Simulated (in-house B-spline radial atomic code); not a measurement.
## Ionising At XXXVII (At36+) with different functionals

Computed with a radial B-spline atomic code at the basis-set limit: scalar-relativistic (spin-free X2C) Hamiltonian, Fermi nucleus of rms radius 5.53912 fm, spin-polarised at highest spin, spherical fractional occupations for the functionals. The ionisation energy is the difference of two self-consistent energies, [Kr] 4d10 4f3 → [Kr] 4d10 4f2, without Breit or QED terms; ε is the level of the shell that loses the electron (its least bound occupied spin orbital). There is no spin-orbit coupling in this Hamiltonian.

Hybrids are left out here: with spherical fractional occupations of an open shell their exact exchange keeps a self-interaction that integer-occupation calculations don't have.

| method | rung | ΔSCF (eV) | -ε(4f) (eV) |
| --- | --- | --- | --- |
| LDA exchange-only | LDA | ? | ? |
| OLYP | GGA | ? | ? |
| BLYP | GGA | 1495.98 | 1464.02 |
| TPSS | meta-GGA | 1495.59 | 1463.71 |
| r2SCAN | meta-GGA | 1495.83 | 1464.22 |

(1) What does OLYP give?

(2) What does LDA exchange-only give?

(3) How do they compare with the NIST value?

Results:

(1) ΔSCF 1499.70 eV, and -ε(4f) = 1467.76 eV.

(2) ΔSCF 1493.84 eV, and -ε(4f) = 1461.89 eV.

(3) NIST lists 1510 eV ± 70 (tabulated theory, ground level to ground level). Errors run from -16.16 to -10.30 eV; all lie within about twice that uncertainty, so the table can't rank the methods.

Timing: 5 timed runs behind this took 0.18 to 0.32 s of wall time each (median 0.21 s), on one thread (processor not recorded).
